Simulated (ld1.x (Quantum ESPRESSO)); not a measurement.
# Pseudopotential generation for holmium: ultrasoft, PBE, fully relativistic.

```json
{
  "Element": "Ho (Z = 67)",
  "Generator": "ld1.x (Quantum ESPRESSO) 7.5",
  "Type": "ultrasoft",
  "Functional": "PBE",
  "Relativity": "fully relativistic",
  "Frozen core": "[Kr] 4d10",
  "Valence charge": "21",
  "Reference configuration": "4f11 5s2 5p6 5d0 6s1.5 6p0 (charge +0.5)",
  "Partial waves": "5s (bound): rcut 1.80, rcutus 2.35 bohr; 6s (bound): rcut 1.80, rcutus 2.35 bohr; 5p (bound): rcut 2.15, rcutus 2.45 bohr; 6p (bound, empty): rcut 2.15, rcutus 2.45 bohr; 5d (bound, empty): rcut 2.00, rcutus 2.75 bohr; 5d channel at 4.65 Ry: rcut 2.00, rcutus 2.75 bohr; 4f (bound): rcut 0.45, rcutus 0.65 bohr; 4f channel at 1.85 Ry: rcut 0.45, rcutus 0.65 bohr",
  "Local potential": "all-electron potential smoothed inside 0.50 bohr (lloc = -1)",
  "Core correction": "none",
  "Augmentation charge": "built from norm-conserving waves at rcut, not smoothed further"
}
```

Open shells are filled in proportion to 2j + 1 (rel_dist='average').

All-electron outer shells of the reference configuration (PBE, scalar-relativistic, ld1.x):

```tsv
shell	level (eV)	outermost node (bohr)	outermost maximum (bohr)
4p	-306.08	0.27	0.51
4d	-162.24	0.25	0.53
5s	-53.50	0.61	1.14
5p	-28.99	0.66	1.29
6s	-6.28	1.54	3.30
4f	-6.24	–	0.53
5d	-3.75	0.75	2.06
6p	-3.20	1.88	4.41
```

Q: Is a potential produced?

A: No. ld1.x (Quantum ESPRESSO) 7.5 stopped with "compute_chi: chi too large beyond r_c": the function χ = (ε − T − V_loc)φ does not vanish beyond the cutoff radius.

The calculation behind this lasted 0.3 s of wall time on one thread (processor not recorded).
